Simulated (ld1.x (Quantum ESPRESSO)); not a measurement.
Building the ultrasoft potential for aluminium (LDA (PZ), fully relativistic).

Input for ld1.x (Quantum ESPRESSO) 7.5:

```
&input
   title='Al', zed=13., rel=2, dft='PZ', iswitch=3,
   config='[Ne] 3s2 3p1 3d-2', rel_dist='average',
   nld=5, rlderiv=2.60, eminld=-3.0, emaxld=5.0, deld=0.02
 /
 &inputp
   pseudotype=3, tm=.true., lloc=-1, rcloc=2.25,
   nlcc=.true., rcore=2.10,
   which_augfun='PSQ', rmatch_augfun=1.15,
   file_pseudopw='Al.UPF', file_wfcaegen='ae.wfc', file_wfcncgen='nc.wfc', file_beta='beta', file_chi='chi', file_wfcusgen='us.wfc'
 /
5
3S  1  0   2.00   0.00  1.70  2.25  0.0
3S  1  0   0.00   3.45  1.70  2.25  0.0
3P  2  1   1.00   0.00  1.90  2.40  0.0
3P  2  1   0.00   1.55  1.90  2.40  0.0
3D  3  2  -2.00   0.05  1.50  2.05  0.0
 &test
   configts(1)='3s2 3p1'
 /
```

Command:

```bash
ld1.x < Al.in > Al.out
```

Resulting log (shortened: banner, matrices, multipoles, cross overlaps and the repeated all-electron block are left out):

```
Program LD1 v.7.5

     !!!!!!!!!!!!!!!!!!! WARNING !!!!!!!!!!!!!!!!!!!!!!!
     Message from routine ld1_readin:
     US requires at least two energies per channel 3D
     !!!!!!!!!!!!!!!!!!!!!!!!!!!!!!!!!!!!!!!!!!!!!!!!!!!

     !!!!!!!!!!!!!!!!!!! WARNING !!!!!!!!!!!!!!!!!!!!!!!
     Message from routine ld1_readin:
     US requires at least two energies per channel 3D
     !!!!!!!!!!!!!!!!!!!!!!!!!!!!!!!!!!!!!!!!!!!!!!!!!!!
     --------------------------- All-electron run ----------------------------

     Al
     dirac relativistic calculation

     atomic number is 13.00
     dft =PZ   lsd =0 sic =0 latt =0  beta=0.20 tr2=1.0E-14
     Exchange-correlation= PZ
                           (   1   1   0   0   0   0   0)
     mesh =1135 r(mesh) = 100.48924 a.u. xmin = -7.00 dx = 0.01250
     1 Ry =  13.60569312 eV, c = 137.03599908

     n l j   nl                  e(Ry)          e(Ha)          e(eV)
     Spin orbit split results
     1 0 0.5 1S 1( 2.00)      -110.5570       -55.2785     -1504.2041
     2 0 0.5 2S 1( 2.00)        -7.9002        -3.9501      -107.4873
     2 1 0.5 2P 1( 2.00)        -5.1447        -2.5723       -69.9969
     2 1 1.5 2P 1( 4.00)        -5.1123        -2.5561       -69.5557
     3 0 0.5 3S 1( 2.00)        -0.5759        -0.2879        -7.8355
     3 1 0.5 3P 1( 0.33)        -0.2058        -0.1029        -2.8001
     3 1 1.5 3P 1( 0.67)        -0.2046        -0.1023        -2.7831
     Averaged results
     1 0     1S 1( 2.00)      -110.5570       -55.2785     -1504.2041
     2 0     2S 1( 2.00)        -7.9002        -3.9501      -107.4873
     2 1     2P 1( 6.00)        -5.1231        -2.5615       -69.7028
     3 0     3S 1( 2.00)        -0.5759        -0.2879        -7.8355
     3 1     3P 1( 1.00)        -0.2050        -0.1025        -2.7888

     final scf error:  4.0E-15 reached in  21 iterations

     Etot =    -483.528134 Ry,    -241.764067 Ha,   -6578.735409 eV

     Ekin =     484.065424 Ry,     242.032712 Ha,    6586.045604 eV
     Encl =   -1158.380098 Ry,    -579.190049 Ha,  -15760.564133 eV
     Eh   =     225.739439 Ry,     112.869720 Ha,    3071.341535 eV
     Exc  =     -34.952899 Ry,     -17.476449 Ha,    -475.558416 eV

     normalization and overlap integrals

     s(1S/1S) =  1.000000  <r> =   0.1206  <r2> =    0.0196  r(max) =   0.0789
     s(2S/2S) =  1.000000  <r> =   0.6291  <r2> =    0.4750  r(max) =   0.4954
     s(2P/2P) =  1.000000  <r> =   0.6032  <r2> =    0.4634  r(max) =   0.4264
     s(2P/2P) =  1.000000  <r> =   0.6054  <r2> =    0.4668  r(max) =   0.4264
     s(3S/3S) =  1.000000  <r> =   2.5337  <r2> =    7.5172  r(max) =   2.0597
     s(3P/3P) =  1.000000  <r> =   3.4322  <r2> =   14.2051  r(max) =   2.6447
     s(3P/3P) =  1.000000  <r> =   3.4421  <r2> =   14.2860  r(max) =   2.6447

     ------------------------ End of All-electron run ------------------------

     --------------------- Generating US pseudopotential ---------------------

      Generating local potential from pseudized AE potential:
      Matching radius rcloc =   2.2500

      Local pseudo, rcloc= 2.248 Estimated cut-off energy=     4.73 Ry

      Computing core charge for nlcc:

       r > 2.11 : true rho core
       r < 2.11 : rho core = a sin(br)/r    a=   0.06  b=   1.35

      Integrated core pseudo-charge :   0.10

     Fully relativistic calculation: |psi|^2

     Wfc 3S LC norm =  0.99996999 SC norm =  0.00002777 missing  0.00000224

     Wfc 3P LC norm =  0.99998253 SC norm =  0.00001732 missing  0.00000015

     Wfc 3P LC norm =  0.99998261 SC norm =  0.00001338 missing  0.00000401
      Wfc-us  3S rcutus= 2.248  Estimated cut-off energy=     9.01 Ry
      Wfc-us  3S rcutus= 2.248  Estimated cut-off energy=    20.32 Ry
      Wfc-us  3P rcutus= 2.423  Estimated cut-off energy=    12.60 Ry
      Wfc-us  3P rcutus= 2.423  Estimated cut-off energy=    12.60 Ry
      Wfc-us  3P rcutus= 2.423  Estimated cut-off energy=    18.18 Ry
      Wfc-us  3P rcutus= 2.423  Estimated cut-off energy=    18.13 Ry
      Wfc-us  3D rcutus= 2.034  Estimated cut-off energy=    25.23 Ry
      Wfc-us  3D rcutus= 2.034  Estimated cut-off energy=    25.23 Ry

     Q pseudized with Bessel functions
     Expected ecutrho=     293.8271 due to l1=  2   l2=  2

     ------------------- End of pseudopotential generation -------------------

     Computing logarithmic derivative in   2.59561
     Computing logarithmic derivative in   2.59561
     Computing the partial wave expansion
     R is outside the sphere for l=    0 j= 0.50
     R is outside the sphere for l=    0 j= 0.50
     R is outside the sphere for l=    1 j= 0.50
     R is outside the sphere for l=    1 j= 0.50
     R is outside the sphere for l=    1 j= 1.50
     R is outside the sphere for l=    1 j= 1.50
     R is outside the sphere for l=    2 j= 1.50
     R is outside the sphere for l=    2 j= 2.50

     ---------------------- Testing the pseudopotential ----------------------

     Al
     dirac relativistic calculation

     atomic number is 13.00   valence charge is  3.00
     dft =PZ   lsd =0 sic =0 latt =0  beta=0.20 tr2=1.0E-14
     mesh =1135 r(mesh) = 100.48924 xmin = -7.00 dx = 0.01250

     n l  j  nl             e AE (Ry)       e PS (Ry)    De AE-PS (Ry)
     1 0 0.5 3S   1( 2.00)       -0.57590       -0.57590        0.00000
     2 1 0.5 3P   1( 0.33)       -0.20581       -0.20580       -0.00000
     2 1 1.5 3P   1( 0.67)       -0.20456       -0.20456        0.00000

     eps = 1.8E-16  iter =  3

     Etot =    -483.528134 Ry,    -241.764067 Ha,   -6578.735409 eV
     Etotps =    -3.942760 Ry,      -1.971380 Ha,     -53.643977 eV

     Ekin =       1.309232 Ry,       0.654616 Ha,      17.813010 eV
     Encl =      -7.548816 Ry,      -3.774408 Ha,    -102.706871 eV
     Ehrt =       2.898133 Ry,       1.449066 Ha,      39.431104 eV
     Ecxc =      -1.259085 Ry,      -0.629543 Ha,     -17.130729 eV
     (Ecc =      -0.026727 Ry,      -0.013364 Ha,      -0.363641 eV)
     Epseu=       0.657777 Ry,       0.328888 Ha,       8.949509 eV

     ---------------------- End of pseudopotential test ----------------------
```

Generation and configuration tests took about 0.86 s on one core of a shared server CPU.

Transferability test of the new file with ld1.x, input:

```
&input
   title='Al', zed=13., rel=2, dft='PZ', iswitch=2,
   config='[Ne] 3s2 3p1 3d-2', rel_dist='average'
 /
 &test
   file_pseudo='Al.UPF', nconf=8,
   configts(1)='3s2 3p1',
   configts(2)='3s2 3p0',
   configts(3)='3s1 3p0',
   configts(4)='3s2 3p0.5',
   configts(5)='3s0 3p3',
   configts(6)='3s1 3p2',
   configts(7)='3s1 3p1',
   configts(8)='3s2 3p1.3'
 /
```

```bash
ld1.x < Al.test.in > Al.test.out
```

Pseudopotential blocks of its output, shortened (energy terms left out):

```
     ---------------------- Testing the pseudopotential ----------------------

     n l  j  nl             e AE (Ry)       e PS (Ry)    De AE-PS (Ry)
     1 0 0.5 3S   1( 2.00)       -0.57590       -0.57590        0.00000
     2 1 0.5 3P   1( 0.33)       -0.20581       -0.20580       -0.00000
     2 1 1.5 3P   1( 0.67)       -0.20456       -0.20456        0.00000

     eps = 1.8E-16  iter =  3

     Etot =    -483.528134 Ry,    -241.764067 Ha,   -6578.735409 eV
     Etotps =    -3.942760 Ry,      -1.971380 Ha,     -53.643977 eV

     ---------------------- End of pseudopotential test ----------------------
```

The test run then stopped with an error in chargeps: “negative rho”.
